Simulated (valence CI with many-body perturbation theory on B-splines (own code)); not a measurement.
Values are calculated unless marked as measured or tabulated.
Ac XLIX: what the settings do

Method: relativistic CI+MBPT: five valence electrons over a frozen Dirac-Fock core [Kr], radial functions for each j: 6 s, 6 p, 5 d, 5 f, 1 g, with the one-electron correlation potential Σ1 (screened to all orders), the two-electron term Σ2, the three-electron term Σ3, Breit, model QED; selected single and double excitations, second order for the rest, scaled by the run's own slope (own B-spline code, finite nucleus).

The last digits are not significant, and no measured levels were compared; by estimate large intervals hold to a few tenths of a per cent, small ones and those within an open d or f shell to about a per cent. Only levels of the ground parity were solved; by the run's estimate the other parity begins above the list, which can be wrong where configurations are misplaced.

The reference run has the lowest level (4d3/2^4 4d5/2) J=5/2 and an ionisation energy of 2641.32 eV. Its largest variational space holds 10000 state functions.

Levels are named by their leading jj configuration (3d3/2^4 stands for four electrons in 3d with j = 3/2), which in mixed levels can hold well under half, so a name can repeat and another be missing. Letters in brackets count levels of one name in rising energy.

Changed runs:
A. scale of Σ2 1 → 0.8
B. scale of Σ2 1 → 0
C. QED terms on → off; selection threshold (hartree) 2e-08 → 1e-05
D. correlating orbitals by l 3 3 3 3 1 → 2 2 1 1 0; natural orbitals for correlation on → off (bad on purpose)

Excitation energies of the reference run in cm⁻¹, and shifts in cm⁻¹:

```tsv
Level	Reference	A	B	C	D
(4d3/2^3 4d5/2^2) J=5/2 [a]	332358	-465	-2163	-988	-799
(4d3/2^3 4d5/2^2) J=7/2 [a]	379556	+11	+242	-968	+38
(4d3/2^3 4d5/2^2) J=3/2 [a]	386266	-286	-1329	-951	+151
(4d3/2^3 4d5/2^2) J=11/2	389599	+411	+2252	-950	-100
(4d3/2^3 4d5/2^2) J=9/2	409008	+369	+2024	-975	+436
(4d3/2^3 4d5/2^2) J=5/2 [b]	423713	+156	+953	-991	+884
(4d3/2^3 4d5/2^2) J=1/2	439477	+15	+220	-990	+1080
(4d3/2^3 4d5/2^2) J=7/2 [b]	440341	+428	+2332	-978	+977
(4d3/2^3 4d5/2^2) J=3/2 [b]	512846	-220	-968	-992	+2028
(4d3/2^2 4d5/2^3) J=5/2 [a]	706899	-784	-3785	-1910	-819
(4d3/2^2 4d5/2^3) J=7/2 [a]	743875	-278	-1180	-1925	-215
(4d3/2^2 4d5/2^3) J=11/2	749937	+116	+814	-1915	-427
Ionisation energy (eV)	2641.32	-0.75	-3.67	-0.06	-0.23
```

Cost: 5 timed runs behind this took 26 to 49 s of wall time each (median 43 s), on one thread of Intel Xeon 6975P-C (Granite Rapids). The hosts were shared, so the times are rough.
